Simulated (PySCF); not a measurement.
# SMILES n1cc(C#N)c(S)[se]1, C4H2N2SSe

Molfile (atoms numbered from 1):
```
C4H2N2SSe
     RDKit          3D

 10 10  0  0  0  0  0  0  0  0999 V2000
    1.0690    2.5141   -0.1666 N   0  0  0  0  0  0  0  0  0  0  0  0
    0.4868    1.5258   -0.1177 C   0  0  0  0  0  0  0  0  0  0  0  0
   -0.1675    0.2886   -0.0496 C   0  0  0  0  0  0  0  0  0  0  0  0
   -1.5711    0.1005   -0.1693 C   0  0  0  0  0  0  0  0  0  0  0  0
   -2.0447   -1.1031   -0.0862 N   0  0  0  0  0  0  0  0  0  0  0  0
   -0.7474   -2.3029    0.1729 Se  0  0  0  0  0  2  0  0  0  0  0  0
    0.4943   -0.9154    0.1474 C   0  0  0  0  0  0  0  0  0  0  0  0
    2.2075   -1.1552    0.3477 S   0  0  0  0  0  0  0  0  0  0  0  0
   -2.2566    0.9186   -0.3258 H   0  0  0  0  0  0  0  0  0  0  0  0
    2.5385    0.1336    0.2246 H   0  0  0  0  0  0  0  0  0  0  0  0
  1  2  3  0
  2  3  1  0
  3  4  1  0
  4  5  2  0
  5  6  1  0
  6  7  1  0
  7  8  1  0
  7  3  2  0
  4  9  1  0
  8 10  1  0
M  END
```

Theory: PySCF, GIAO BHandHLYP/pcSseg-1 magnetisability, rotational g tensor and spin-rotation constants, non-relativistic, gas phase. Geometry: GFN2-xTB.

The calculation is non-relativistic, which matters for the atoms heavier than Zn.

(1) Give the nuclear spin-rotation constants along the inertial axes (H = +C I·J) beside the isotropic shieldings.

(2) How do the rotational constants and the g tensor change when H9, H10 are replaced by deuterium?

Results:

(1) Rotational constants 1.9869, 1.0134, 0.6711 GHz. A star marks the isotopologue with that one atom substituted, in its own axes.
```csv
atom,isotope,Caa (kHz),Cbb (kHz),Ccc (kHz),mean (kHz),σ (ppm)
N1,14N,0.114,0.215,0.166,0.165,-66.1
N5,14N,0.487,0.282,0.033,0.267,-108.1
H9,1H,-0.169,0.102,-0.069,-0.045,23.4
H10,1H,0.085,-0.083,-0.080,-0.026,25.9
C2,13C*,-0.032,0.453,0.299,0.240,68.3
C3,13C*,0.815,0.270,0.117,0.401,74.7
C4,13C*,0.777,0.520,0.136,0.477,18.2
Se6,77Se*,6.212,2.598,1.607,3.472,701.9
C7,13C*,1.015,0.628,0.113,0.585,-23.0
S8,33S*,0.526,0.286,0.151,0.321,495.0
```
For the geometry as given, no vibrational averaging.

(2) Constants 1.9041, 1.0020, 0.6565 GHz; g -0.0382, -0.0261, -0.0043, against -0.0399, -0.0264, -0.0044 before.

Time and hardware: the PySCF run behind this (10 atoms in its input) needed 33 s (wall time) on one thread of Arm Neoverse V1, with a peak memory of 0.81 GiB. The host was shared with other jobs, which can slow a run.
